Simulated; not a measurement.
CH5BN2O can be A, `NB/N=C/O`, or B, `N=COBN`.

Computed with an electronic-structure code on PBE0-D4/def2-TZVP structures; ΔE is electronic, products minus reactants. CBS: MP2 limit from def2 TZ/QZ plus the TZ coupled-cluster correction, frozen cores. DFT in def2-TZVPP. B3LYP here is the variant with VWN-RPA as its local correlation; programs differ in this. Each species was taken in one conformer, which may not be the lowest.

A:

Z-matrix (Å, degrees):
```
N
B 1 1.392
H 1 1.004 2 123.5
H 1 1.006 2 121.7 3 -180.0
N 2 1.450 1 118.9 3 -180.0
H 2 1.205 1 119.0 3 0.0
C 5 1.260 2 118.1 1 179.9
O 7 1.332 5 123.1 2 180.0
H 7 1.095 5 126.4 2 0.0
H 8 0.969 7 106.2 5 -0.0
```

B:

```xyz
10

N    -0.0504   -1.4134    0.7406
C     0.1022   -0.3284    1.3678
O     0.1511    0.8763    0.8007
B     0.0449    1.1602   -0.5686
N    -0.1304    0.1890   -1.5381
H    -0.0552   -2.1937    1.3893
H     0.2132   -0.2412    2.4522
H     0.1182    2.3207   -0.8417
H    -0.1902   -0.7874   -1.2896
H    -0.2035    0.4180   -2.5127
```

(1) Which is lower in electronic energy at CCSD(T)/CBS, and by how much? (Estimate.)

(2) Give E(B) − E(A) in kJ/mol with PBE-D4, LDA (SPW92), BLYP-D4, B3LYP, CCSD(T)/def2-TZVPP, PBE0-D4, CCSD/def2-TZVPP. (An estimate is asked.)

(3) Does the order hold for the free energy at 298.15 K (harmonic terms from PBE0-D4)? (Estimate.)

Largest T1 diagnostic: 0.015.

Results:

(1) The calculation gave: B, by 36.2 kJ/mol.

(2) Computed: PBE-D4 -27.2, LDA (SPW92) -30.5, BLYP-D4 -32.4, B3LYP -30.9, CCSD(T)/def2-TZVPP -35.9, PBE0-D4 -29.4, CCSD/def2-TZVPP -36.3. None reverses the order clearly.

(3) The calculation gave: Yes: G(B) − G(A) = -33.5 kJ/mol, for one conformer each.

From BLYP to BHLYP (50 % exact exchange), in def2-TZVPP and without D4, E(B) − E(A) moves by −5.5 kJ/mol. Leaving LDA and LC-ωPBE aside and taking each functional with its dispersion term where it has one, the values, not all of them listed here, spread over 8.6 kJ/mol, from BHLYP-D4 to PBE-D4. LDA lies −5.0 kJ/mol from PBE without D4.

Wall-clock times of runs on species here (10 atoms): BLYP-D4/def2-TZVPP single point (2 runs), 2.8 to 2.9 s each; LC-wPBE/def2-TZVPP single point (2 runs), 3.3 to 3.4 s each; PBE0-D4/def2-TZVPP single point (2 runs), 3.4 to 3.6 s each; BHLYP-D4/def2-TZVPP single point (2 runs), 3.6 to 3.7 s each; CCSD(T)/def2-TZVPP single point (2 runs), 2.7 to 2.9 min each; PBE0-D4/def2-TZVP vibrational analysis (2 runs), 2.7 to 3 min each. They ran on 2 threads of Arm Neoverse V1. The hosts were shared, and the program was a development build.
